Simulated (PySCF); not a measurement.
[Eu(C4H4)2]−: from a saddle point downhill

PySCF 2.14.0, RKS B3LYP, Eu lcecp-1-SVP with ECP52, C def2-SVP, H def2-SVP; non-relativistic Hamiltonian with scalar-relativistic core potentials where named; density fitting; no spin-orbit coupling. Relaxed within the symmetry of its start, the geometry (D4) is

```xyz
17

Eu    0.0000    0.0000    0.0000
C     0.9977    0.2698    2.4154
C    -0.2698    0.9977    2.4154
C    -0.9977   -0.2698    2.4154
C     0.2698   -0.9977    2.4154
H     2.0368    0.5509    2.6021
H    -0.5509    2.0368    2.6021
H    -2.0368   -0.5509    2.6021
H     0.5509   -2.0368    2.6021
C     0.9977   -0.2698   -2.4154
C    -0.2698   -0.9977   -2.4154
C    -0.9977    0.2698   -2.4154
C     0.2698    0.9977   -2.4154
H     2.0368   -0.5509   -2.6021
H    -0.5509   -2.0368   -2.6021
H    -2.0368    0.5509   -2.6021
H     0.5509    2.0368   -2.6021
```

and its lowest harmonic modes are -203, -203, -154, -154, -51, -51 cm⁻¹ (negative: unstable). It was moved along the lowest mode and relaxed again.

**Question.** Where does it end, and how much lower?

**Answer.** In C1, nearly C2, 0.137 eV lower, after 43 steps:
```xyz
17

Eu   -0.7473    0.0232    0.0051
C     1.0108    0.1973    1.9902
C    -0.1099    1.0344    2.3394
C    -0.9556   -0.1594    2.5481
C     0.2119   -0.9974    2.1807
H     2.0260    0.3880    1.6289
H    -0.2420    2.1052    2.5202
H    -1.7580   -0.3424    3.2703
H     0.4518   -2.0550    2.3133
C     0.9805   -0.2270   -1.9998
C    -0.1743   -1.0572   -2.2767
C    -0.9852    0.1585   -2.5412
C     0.2121    0.9690   -2.2437
H     1.9929   -0.4232   -1.6336
H    -0.3038   -2.1146   -2.5230
H    -1.7933    0.3254   -3.2612
H     0.4528    2.0334   -2.3170
```

**Question.** How do the contacts change?

**Answer.** 
```json
{"contact": "Eu1–C2 (C4H4)", "saddle (Å)": "2.627", "end (Å)": "2.657"}
{"contact": "Eu1–C10 (C4H4)", "saddle (Å)": "2.627", "end (Å)": "2.658"}
{"contact": "Eu1–C4 (C4H4)", "saddle (Å)": "2.627", "end (Å)": "2.558"}
{"contact": "Eu1–C12 (C4H4)", "saddle (Å)": "2.627", "end (Å)": "2.561"}
```


No frequency check is given for the end, and other unstable modes may remain.

An lcecp potential fixes the number of 4f electrons, so in runs with it no electron can move into or out of that shell.

State: singlet in the valence, with the 4f electrons in the core potential.

Run times: 3 timed runs behind this (inputs of 17 atoms) took 79 s to 8.2 min of wall time each, on 4 threads of Arm Neoverse V2. The hosts were shared, so the times are rough.
